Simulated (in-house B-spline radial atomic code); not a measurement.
Whole-atom quantities along the 74-electron series, configuration [Xe] 4f14 5d6. Breit and QED terms are first order and not part of the total energy; the density at the nucleus is averaged over the nuclear charge. Computed with an all-electron radial atomic-structure program (B-spline basis): Dirac-Hartree-Fock, average of the configuration, finite nuclei.

| ion | Z | E/Z² (Eh) | Σ<r²> (bohr²) | n(0)/Z³ (bohr⁻³) | Lamb diamagnetic shielding (ppm) | repulsion over attraction | Breit energy (eV) | self-energy (eV) | vacuum polarisation (eV) | Dirac less non-relativistic energy (Eh) |
| --- | --- | --- | --- | --- | --- | --- | --- | --- | --- | --- |
| Os2+ | 76 | -2.99 | 42.165 | 3.4866 | 10096.5 | 0.14732 | 503.6 | 422.5 | -78.365 | -980.39 |
| Ir3+ | 77 | -3.0098 | 37.126 | 3.6357 | 10304.7 | 0.14621 | 527.24 | 444.59 | -83.673 | -1040.64 |
| Pt4+ | 78 | ? | ? | ? | ? | ? | ? | ? | ? | ? |
| Au5+ | 79 | -3.0491 | 30.392 | 3.945 | 10726.2 | 0.1438 | 577.01 | 491.76 | -95.287 | -1170.29 |
| Hg6+ | 80 | -3.0687 | 27.931 | 4.1092 | 10940 | 0.14254 | 603.19 | 516.93 | -101.64 | -1239.95 |
| Tl7+ | 81 | -3.0882 | 25.845 | 4.2877 | 11156.1 | 0.14125 | 630.26 | 543.22 | -108.39 | -1313.06 |
| Pb8+ | 82 | -3.1078 | 24.043 | 4.4714 | 11374.4 | 0.13993 | 658.25 | 570.67 | -115.56 | -1389.69 |
| Bi9+ | 83 | ? | ? | ? | ? | ? | ? | ? | ? | ? |
| Po10+ | 84 | ? | ? | ? | ? | ? | ? | ? | ? | ? |
| At11+ | 85 | -3.1661 | 19.818 | 5.1021 | 12045.3 | 0.13588 | 747.95 | 660.49 | -139.92 | -1642.52 |
| Rn12+ | 86 | -3.1854 | 18.694 | 5.2733 | 12274.1 | 0.13452 | 779.81 | 693.07 | -148.95 | -1734.6 |
| Fr13+ | 87 | -3.2048 | 17.676 | 5.5222 | 12506.5 | 0.13314 | 812.75 | 727.11 | -158.69 | -1831.38 |
| Ra14+ | 88 | -3.2242 | 16.749 | 5.7747 | 12742 | 0.13176 | 846.76 | 762.67 | -169.03 | -1932.64 |
| Ac15+ | 89 | -3.2437 | 15.901 | 6.0847 | 12981.3 | 0.13037 | 881.9 | 799.83 | -180.13 | -2038.87 |
| Th16+ | 90 | -3.2631 | 15.122 | 6.3173 | 13223.3 | 0.12898 | 918.11 | 838.63 | -191.7 | -2149.47 |

**Question.** Fill in the row of Pt4+.

**Answer.** E/Z² (Eh): -3.0295; Σ<r²> (bohr²): 33.373; n(0)/Z³ (bohr⁻³): 3.7844; Lamb diamagnetic shielding (ppm): 10514.5; repulsion over attraction: 0.14503; Breit energy (eV): 551.7; self-energy (eV): 467.66; vacuum polarisation (eV): -89.302; Dirac less non-relativistic energy (Eh): -1103.88.

**Question.** Fill in the row of Bi9+.

**Answer.** E/Z² (Eh): -3.1272; Σ<r²> (bohr²): 22.464; n(0)/Z³ (bohr⁻³): 4.6671; Lamb diamagnetic shielding (ppm): 11595.4; repulsion over attraction: 0.1386; Breit energy (eV): 687.18; self-energy (eV): 599.33; vacuum polarisation (eV): -123.18; Dirac less non-relativistic energy (Eh): -1470.04.

**Question.** Fill in the row of Po10+.

**Answer.** E/Z² (Eh): -3.1467; Σ<r²> (bohr²): 21.067; n(0)/Z³ (bohr⁻³): 4.8652; Lamb diamagnetic shielding (ppm): 11818.8; repulsion over attraction: 0.13725; Breit energy (eV): 717.06; self-energy (eV): 629.25; vacuum polarisation (eV): -131.27; Dirac less non-relativistic energy (Eh): -1554.2.

**Question.** With what power of Z does the column «vacuum polarisation (eV)» change over this range?

**Answer.** A fit of the logarithm of its size against log Z from Z = 76 to 90 has slope 5.29.

Run times: 30 timed runs behind this took 0.08 to 3.2 s of wall time each (median 0.67 s), on one thread (processor not recorded).
